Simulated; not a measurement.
All-electron atom: Sg+ in [Rn] 5f14 6d3 7s2 (the NIST ground configuration). Calculated with a radial shooting solver on a logarithmic mesh with Libxc functionals: Dirac Kohn-Sham, LDA (Slater exchange, Perdew-Wang correlation), spin-unpolarised, spherical densities, finite nucleus; open shells are shared between the two j in proportion to 2j + 1; Fermi nuclear charge, rms radius 5.97 fm (estimated from 0.836 A^(1/3) + 0.57 fm).

Normalised radial functions P(r) = r R(r) (large component), r in bohr:

```
   r/bohr * 5f7/2, o 7s1/2, + 6d5/2 (the largest magnitude, 1.13, reaches the edge; | marks zero, & curves that meet)
 0.002251                             &o
 0.003609                             &o
  0.00574                             &o
 0.009203                             &o
  0.01475                            o&
  0.02346                           o *+
  0.03762                           o |*+
  0.05983                             |o *+
  0.09592                             |  &    *
   0.1525                           & |             *
   0.2446                        +  o |           *
   0.3921                     *       |   +o
   0.6236  *                        o |      +
   0.9997      *               &      |
     1.59            +       *        |       o
    2.549               +           * |                o
    4.054                       +     *        o
      6.5                            +*o
```

5f7/2: eigenvalue -36.895 eV, 1 radial node at r = 0.335 bohr, <r> = 0.877 bohr, 90 % of the charge inside 1.36 bohr. 7s1/2: eigenvalue -14.439 eV, 6 radial nodes at r = 0.0116, 0.0498, 0.129, 0.279, 0.574, 1.29 bohr, <r> = 2.79 bohr, 90 % of the charge inside 4.02 bohr. 6d5/2: eigenvalue -11.509 eV, 3 radial nodes at r = 0.130, 0.336, 0.817 bohr, <r> = 2.22 bohr, 90 % of the charge inside 3.41 bohr.

Cost: the calculation behind this took 0.26 s of wall time on one thread (processor not recorded).
